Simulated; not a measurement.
## Molecular dynamics of BClH3NO

Input:

```yaml
crystal:
  periodic: [false, false, false]
  atoms:
    - { symbol: B, position_ang: [0.098291, -0.179201, 0.162321] }
    - { symbol: "N", position_ang: [-0.033515, 0.040052, 1.537408] }
    - { symbol: H, position_ang: [-0.926646, 0.152855, 1.995869] }
    - { symbol: H, position_ang: [0.77293, 0.098101, 2.147026] }
    - { symbol: O, position_ang: [1.324632, -0.324134, -0.409425] }
    - { symbol: H, position_ang: [1.283033, -0.470459, -1.361017] }
    - { symbol: Cl, position_ang: [-1.387525, -0.269114, -0.857082] }
basis:
  gaussian: { orbitals: def2-SVP }
hamiltonian:
  xc: b3lyp
  dispersion: d4
md:
  timestep: 0.5
  n_steps: 250
  ensemble: nve
  temperature: 100.0
  initial_velocities: maxwell_boltzmann
  seed: 722212
```

Run as:

```bash
$ dft run input.yaml --threads 1 --pin off --max-ram 2048MiB --backend cpu --events-out ev --progress --plain --runs-dir out
```

It starts from a relaxed structure.

Output, in part (one step line in 5, the closing report, with atoms numbered from 0):

```
md step     0: t =     0.00 fs  T =   100.0 K  F+E_penalty+E_count = -16782.42995491 eV  E_kin = 0.064630 eV  conserved = -16782.36532491 eV  (25 SCF iters)
md step     5: t =     2.50 fs  T =    73.4 K  F+E_penalty+E_count = -16782.41242373 eV  E_kin = 0.047430 eV  conserved = -16782.36499347 eV  (23 SCF iters)
md step    10: t =     5.00 fs  T =    63.5 K  F+E_penalty+E_count = -16782.40620980 eV  E_kin = 0.041017 eV  conserved = -16782.36519315 eV  (23 SCF iters)
md step    15: t =     7.50 fs  T =    48.0 K  F+E_penalty+E_count = -16782.39605331 eV  E_kin = 0.031010 eV  conserved = -16782.36504379 eV  (22 SCF iters)
md step    20: t =    10.00 fs  T =    55.0 K  F+E_penalty+E_count = -16782.40067162 eV  E_kin = 0.035545 eV  conserved = -16782.36512627 eV  (23 SCF iters)
md step    25: t =    12.50 fs  T =    57.9 K  F+E_penalty+E_count = -16782.40260338 eV  E_kin = 0.037398 eV  conserved = -16782.36520550 eV  (23 SCF iters)
md step    30: t =    15.00 fs  T =    39.9 K  F+E_penalty+E_count = -16782.39081350 eV  E_kin = 0.025806 eV  conserved = -16782.36500726 eV  (23 SCF iters)
md step    35: t =    17.50 fs  T =    45.0 K  F+E_penalty+E_count = -16782.39430203 eV  E_kin = 0.029067 eV  conserved = -16782.36523507 eV  (23 SCF iters)
md step    40: t =    20.00 fs  T =    31.5 K  F+E_penalty+E_count = -16782.38537757 eV  E_kin = 0.020386 eV  conserved = -16782.36499150 eV  (23 SCF iters)
md step    45: t =    22.50 fs  T =    39.0 K  F+E_penalty+E_count = -16782.39047058 eV  E_kin = 0.025209 eV  conserved = -16782.36526129 eV  (23 SCF iters)
md step    50: t =    25.00 fs  T =    15.5 K  F+E_penalty+E_count = -16782.37500761 eV  E_kin = 0.009996 eV  conserved = -16782.36501125 eV  (23 SCF iters)
md step    55: t =    27.50 fs  T =    19.9 K  F+E_penalty+E_count = -16782.37803639 eV  E_kin = 0.012893 eV  conserved = -16782.36514350 eV  (23 SCF iters)
md step    60: t =    30.00 fs  T =    32.5 K  F+E_penalty+E_count = -16782.38611851 eV  E_kin = 0.021009 eV  conserved = -16782.36510945 eV  (23 SCF iters)
md step    65: t =    32.50 fs  T =    49.2 K  F+E_penalty+E_count = -16782.39692952 eV  E_kin = 0.031821 eV  conserved = -16782.36510853 eV  (24 SCF iters)
md step    70: t =    35.00 fs  T =    57.3 K  F+E_penalty+E_count = -16782.40225425 eV  E_kin = 0.037043 eV  conserved = -16782.36521111 eV  (23 SCF iters)
md step    75: t =    37.50 fs  T =    40.8 K  F+E_penalty+E_count = -16782.39137866 eV  E_kin = 0.026363 eV  conserved = -16782.36501522 eV  (23 SCF iters)
md step    80: t =    40.00 fs  T =    47.6 K  F+E_penalty+E_count = -16782.39595338 eV  E_kin = 0.030742 eV  conserved = -16782.36521094 eV  (23 SCF iters)
md step    85: t =    42.50 fs  T =    45.3 K  F+E_penalty+E_count = -16782.39426339 eV  E_kin = 0.029255 eV  conserved = -16782.36500806 eV  (23 SCF iters)
md step    90: t =    45.00 fs  T =    68.8 K  F+E_penalty+E_count = -16782.40967086 eV  E_kin = 0.044454 eV  conserved = -16782.36521655 eV  (26 SCF iters)
md step    95: t =    47.50 fs  T =    70.0 K  F+E_penalty+E_count = -16782.41026933 eV  E_kin = 0.045214 eV  conserved = -16782.36505500 eV  (23 SCF iters)
md step   100: t =    50.00 fs  T =    78.2 K  F+E_penalty+E_count = -16782.41571151 eV  E_kin = 0.050543 eV  conserved = -16782.36516861 eV  (23 SCF iters)
md step   105: t =    52.50 fs  T =    73.5 K  F+E_penalty+E_count = -16782.41260778 eV  E_kin = 0.047482 eV  conserved = -16782.36512600 eV  (23 SCF iters)
md step   110: t =    55.00 fs  T =    65.7 K  F+E_penalty+E_count = -16782.40758773 eV  E_kin = 0.042493 eV  conserved = -16782.36509459 eV  (23 SCF iters)
md step   115: t =    57.50 fs  T =    62.7 K  F+E_penalty+E_count = -16782.40569949 eV  E_kin = 0.040504 eV  conserved = -16782.36519536 eV  (23 SCF iters)
md step   120: t =    60.00 fs  T =    47.1 K  F+E_penalty+E_count = -16782.39543662 eV  E_kin = 0.030424 eV  conserved = -16782.36501264 eV  (23 SCF iters)
md step   125: t =    62.50 fs  T =    55.1 K  F+E_penalty+E_count = -16782.40081060 eV  E_kin = 0.035599 eV  conserved = -16782.36521186 eV  (23 SCF iters)
md step   130: t =    65.00 fs  T =    46.6 K  F+E_penalty+E_count = -16782.39515689 eV  E_kin = 0.030139 eV  conserved = -16782.36501834 eV  (22 SCF iters)
md step   135: t =    67.50 fs  T =    56.1 K  F+E_penalty+E_count = -16782.40147765 eV  E_kin = 0.036256 eV  conserved = -16782.36522208 eV  (23 SCF iters)
md step   140: t =    70.00 fs  T =    42.6 K  F+E_penalty+E_count = -16782.39263655 eV  E_kin = 0.027551 eV  conserved = -16782.36508506 eV  (23 SCF iters)
md step   145: t =    72.50 fs  T =    30.9 K  F+E_penalty+E_count = -16782.38512529 eV  E_kin = 0.019992 eV  conserved = -16782.36513295 eV  (23 SCF iters)
md step   150: t =    75.00 fs  T =    20.7 K  F+E_penalty+E_count = -16782.37849000 eV  E_kin = 0.013370 eV  conserved = -16782.36511982 eV  (25 SCF iters)
md step   155: t =    77.50 fs  T =    19.2 K  F+E_penalty+E_count = -16782.37739774 eV  E_kin = 0.012382 eV  conserved = -16782.36501572 eV  (23 SCF iters)
md step   160: t =    80.00 fs  T =    44.2 K  F+E_penalty+E_count = -16782.39380255 eV  E_kin = 0.028561 eV  conserved = -16782.36524171 eV  (23 SCF iters)
md step   165: t =    82.50 fs  T =    42.8 K  F+E_penalty+E_count = -16782.39269945 eV  E_kin = 0.027681 eV  conserved = -16782.36501810 eV  (23 SCF iters)
md step   170: t =    85.00 fs  T =    53.0 K  F+E_penalty+E_count = -16782.39950058 eV  E_kin = 0.034240 eV  conserved = -16782.36526089 eV  (23 SCF iters)
md step   175: t =    87.50 fs  T =    36.6 K  F+E_penalty+E_count = -16782.38865030 eV  E_kin = 0.023647 eV  conserved = -16782.36500307 eV  (23 SCF iters)
md step   180: t =    90.00 fs  T =    48.0 K  F+E_penalty+E_count = -16782.39620083 eV  E_kin = 0.031032 eV  conserved = -16782.36516928 eV  (23 SCF iters)
md step   185: t =    92.50 fs  T =    52.4 K  F+E_penalty+E_count = -16782.39897680 eV  E_kin = 0.033868 eV  conserved = -16782.36510929 eV  (24 SCF iters)
md step   190: t =    95.00 fs  T =    53.6 K  F+E_penalty+E_count = -16782.39972015 eV  E_kin = 0.034642 eV  conserved = -16782.36507864 eV  (23 SCF iters)
md step   195: t =    97.50 fs  T =    63.0 K  F+E_penalty+E_count = -16782.40595030 eV  E_kin = 0.040744 eV  conserved = -16782.36520640 eV  (22 SCF iters)
md step   200: t =   100.00 fs  T =    62.7 K  F+E_penalty+E_count = -16782.40550256 eV  E_kin = 0.040508 eV  conserved = -16782.36499475 eV  (23 SCF iters)
md step   205: t =   102.50 fs  T =    87.0 K  F+E_penalty+E_count = -16782.42150094 eV  E_kin = 0.056204 eV  conserved = -16782.36529724 eV  (26 SCF iters)
md step   210: t =   105.00 fs  T =    67.6 K  F+E_penalty+E_count = -16782.40872614 eV  E_kin = 0.043714 eV  conserved = -16782.36501203 eV  (22 SCF iters)
md step   215: t =   107.50 fs  T =    57.7 K  F+E_penalty+E_count = -16782.40247036 eV  E_kin = 0.037287 eV  conserved = -16782.36518370 eV  (23 SCF iters)
md step   220: t =   110.00 fs  T =    42.0 K  F+E_penalty+E_count = -16782.39219257 eV  E_kin = 0.027174 eV  conserved = -16782.36501888 eV  (23 SCF iters)
md step   225: t =   112.50 fs  T =    57.6 K  F+E_penalty+E_count = -16782.40233476 eV  E_kin = 0.037200 eV  conserved = -16782.36513502 eV  (23 SCF iters)
md step   230: t =   115.00 fs  T =    70.2 K  F+E_penalty+E_count = -16782.41060304 eV  E_kin = 0.045386 eV  conserved = -16782.36521736 eV  (23 SCF iters)
md step   235: t =   117.50 fs  T =    54.2 K  F+E_penalty+E_count = -16782.40009252 eV  E_kin = 0.035048 eV  conserved = -16782.36504407 eV  (23 SCF iters)
md step   240: t =   120.00 fs  T =    47.4 K  F+E_penalty+E_count = -16782.39587151 eV  E_kin = 0.030648 eV  conserved = -16782.36522323 eV  (23 SCF iters)
md step   245: t =   122.50 fs  T =    26.9 K  F+E_penalty+E_count = -16782.38231686 eV  E_kin = 0.017356 eV  conserved = -16782.36496057 eV  (23 SCF iters)
md step   250: t =   125.00 fs  T =    39.9 K  F+E_penalty+E_count = -16782.39103104 eV  E_kin = 0.025784 eV  conserved = -16782.36524737 eV  (26 SCF iters)
Total energy: -16782.39122985 eV, -616.7415021835 hartree
Atom 0 at     0.071014    -0.178480     0.193913 Å, force     0.251224     0.027597    -0.382720 eV/Å
Atom 1 at     0.000893     0.043120     1.563334 Å, force    -0.368574     0.042171     0.359430 eV/Å
Atom 2 at    -0.864089     0.180328     2.073961 Å, force     0.182124    -0.033584    -0.033510 eV/Å
Atom 3 at     0.853773     0.060922     2.112554 Å, force    -0.133947     0.038349     0.033415 eV/Å
Atom 4 at     1.286226    -0.316176    -0.405064 Å, force    -0.063434    -0.160041    -0.447219 eV/Å
Atom 5 at     1.142225    -0.495483    -1.347966 Å, force     0.320493     0.054111     0.205864 eV/Å
Atom 6 at    -1.375544    -0.273150    -0.880539 Å, force    -0.187886     0.031397     0.264741 eV/Å
Dipole moment:     0.064538     0.016870     0.250606 e Å
```

All steps were run. The conserved energy stayed within 0.055 meV per atom of its start (net change 0.011 meV per atom), so the integration is sound. Over the second half the temperature averaged 0.49 of the 100 K drawn at the start: a run that starts near a minimum puts about half its kinetic energy into the potential. A run of 0.12 ps of so small a system gives no equilibrium averages.

The same pairs are bonded in the first frame and the last. Pairs count as bonded within 1.25 times the sum of covalent radii (0.12 Å more for H–H).

Last frame:

```xyz
7
Properties=species:S:1:pos:R:3
B 0.071 -0.178 0.194
N 0.001 0.043 1.563
H -0.864 0.180 2.074
H 0.854 0.061 2.113
O 1.286 -0.316 -0.405
H 1.142 -0.495 -1.348
Cl -1.375 -0.273 -0.880
```

The run took 10 min on 1 thread of Arm Neoverse V1, with other jobs on the host, peak memory 0.14 GiB.
